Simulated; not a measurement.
Input and output for Al(NHMe2)H3 (C₂H₁₀AlN).

```yaml
crystal:
  periodic: [false, false, false]
  atoms:
    - {symbol: Al, position_ang: [0.158911, 0.306573, -1.798824]}
    - {symbol: N, position_ang: [0.170561, 0.314113, 0.264843]}
    - {symbol: C, position_ang: [0.957286, -0.808414, 0.806909]}
    - {symbol: C, position_ang: [-1.199518, 0.345931, 0.808160]}
    - {symbol: H, position_ang: [0.638510, 1.188852, 0.522156]}
    - {symbol: H, position_ang: [1.978641, -0.765997, 0.404315]}
    - {symbol: H, position_ang: [0.495149, -1.751445, 0.479351]}
    - {symbol: H, position_ang: [0.989579, -0.786719, 1.909889]}
    - {symbol: H, position_ang: [-1.198460, 0.396209, 1.910660]}
    - {symbol: H, position_ang: [-1.734664, 1.213199, 0.397237]}
    - {symbol: H, position_ang: [-1.724265, -0.566876, 0.489789]}
    - {symbol: H, position_ang: [1.741682, 0.320010, -2.084095]}
    - {symbol: H, position_ang: [-0.648084, 1.671755, -2.067845]}
    - {symbol: H, position_ang: [-0.625318, -1.077170, -2.042535]}
basis:
  gaussian: {orbitals: def2-TZVP}
hamiltonian: {xc: {name: wB97X}}
scf: {omitted_lower_state_checks: [starts]}
```

```sh
$ dft run in.yaml --threads 4 --pin off --events-out ev --progress --plain --max-ram 3916MiB
```

Shortened log:

```
Functional definition: wB97X
1214 factors; their error is unknown
381 factors; integrals over basis functions are off by at most 1.4e-5 eV
mean field evaluation 1: about -10321.7399 eV, gradient 3.7e1 eV
mean field evaluation 2: about -10323.1399 eV, gradient 2.8e1 eV
mean field evaluation 4: about -10324.7617 eV, gradient 1.7e0 eV
mean field evaluation 8: about -10324.7625 eV, gradient 4.8e-2 eV
mean field evaluation 16: about -10324.7466 eV, gradient 6.4e-5 eV
mean field -10324.74657780 eV, -379.4274383694 hartree, gradient 6.5e-5 eV, S^2 0.000000; 0 other end points of the search recorded, 0 dependent functions left out
reference -10324.74653635 eV, -379.4274368464 hartree; 21, 21 occupied and 169, 169 virtual orbitals, 1214 factors
Total energy: -10324.74653635 eV, -379.4274368464 hartree
Checks for a lower state left out: starts
```

Hardware: 4 threads of Arm Neoverse V2 on a shared host. Wall time 4.9 s.
